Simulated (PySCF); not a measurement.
Species: C₂H₈B₃N₃.
Z-matrix (Å and degrees, PBE0-D3(BJ)/def2-SVP geometry), rows numbered from 1:
```
C 
C   1  1.3355
N   2  1.4097  1  128.11
B   3  1.4402  2  117.88  1  -170.52
N   4  1.4220  3  119.31  2   178.79
B   5  1.4246  4  122.79  3     0.59
N   6  1.4260  5  116.44  4     0.17
B   7  1.4222  6  123.47  5     0.00
H   1  1.0909  2  123.13  3     0.04
H   1  1.0908  2  119.01  3  -179.85
H   2  1.0946  1  119.13  3  -179.18
H   4  1.2087  3  119.79  2    -1.14
H   5  1.0113  4  118.20  3  -179.75
H   6  1.2082  5  121.82  4   179.90
H   7  1.0115  6  118.70  5   178.96
H   8  1.2050  3  121.44  2     1.99
```

Lines to be assigned: B 1s: 195.63 (area 2), 195.71 (area 1) eV; C 1s: 289.59 (area 1), 291.26 (area 1) eV; N 1s: 404.76 (area 2), 404.81 (area 1) eV.

Method used: delta-SCF UKS SCAN, pcX-2 on the ionised atom, pcseg-1 elsewhere, spin-free X2C in PySCF 2.14.0. Geometry: PBE0-D3(BJ)/def2-SVP, one conformer, isolated molecule.

Task: Order the carbon atoms by C 1s binding energy.

Result: 289.59 eV: C1 (terminal =CH2 carbon); 291.26 eV: C2 (vinylic carbon bearing nitrogen). Lowest listed C 1s: C1, bonded to C (double bond) and 2 H. Highest, 1.67 eV above it: C2, bonded to N, C (double bond) and H. Summing the Pauling electronegativity differences to the bonded atoms, each weighted by its formal bond order, gives -0.70 for the lowest site and +0.14 for the highest.

Bonded neighbours of each site: C1: C (double bond) and 2 H; C2: N, C (double bond) and H; N3: C and 2 B; B4/B8: 2 N and H; N5/N7: H and 2 B; B6: 2 N and H.

Task: Which effective nuclear charge Zeff reproduces each element's mean 1s value in the hydrogen-like formula E = 13.606 eV × Zeff²?

Result: B (Z = 5): mean 195.7 eV, Zeff = 3.79, Z − Zeff = 1.21; C (Z = 6): mean 290.4 eV, Zeff = 4.62, Z − Zeff = 1.38; N (Z = 7): mean 404.8 eV, Zeff = 5.45, Z − Zeff = 1.55. Means run over the listed sites, weighted by atom count.

One atom of each set of topologically equivalent atoms was ionised and stands for the set; in this conformer not all members are related by symmetry, and their own values weren't computed. The unrestricted hole states depart most from a pure doublet (⟨S²⟩ = 0.75; over 0.85 named) for C 1s of C2 (0.85), B 1s of B4/B8 (0.90) and B 1s of B6 (0.93), which makes these values less certain.

Time and hardware: the PySCF run behind this (16 atoms in its input) took 57 s (wall time) on one thread of Arm Neoverse V2, with a peak memory of 0.73 GiB. The host was shared with other jobs, which can slow a run.
